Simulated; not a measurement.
Species: MnBr, net charge 0, septet state. SMILES: [Mn][Br]
Geometry: optimised at B3LYP-D3(BJ)/def2-TZVP.

Wanted: vertical ionisation energy to the sextet, in eV. Conventions: no spin-orbit coupling; each state is the SCF solution reached for its charge and spin; non-relativistic; six Cartesian d functions in 6-31G* and its kin unless marked 5d; open shells spin-unrestricted. First-principles rows: single points at B3LYP-D3(BJ) geometries. The spin state of an ion or metal species was assumed, not searched.

```
species           coefficient  E at B3LYP/6-31G*, Eh  E at PBE0/def2-TZVPD, Eh
----------------  -----------  ------------------------------  ---------------------------------
charge 1, sextet           +1                     -3724.53010                        -3724.40943
charge 0, septet           -1                     -3724.81253                        -3724.69837
```

 1 Eh = 27.2114 eV.

Question: Work the quantity out at each level.

Answer: 
- B3LYP/6-31G*: the sum of coefficient times E is 0.28243 Eh, or 7.685 eV. Result: 7.69 eV.
- PBE0/def2-TZVPD: the sum of coefficient times E is 0.28894 Eh, or 7.862 eV. Result: 7.86 eV.
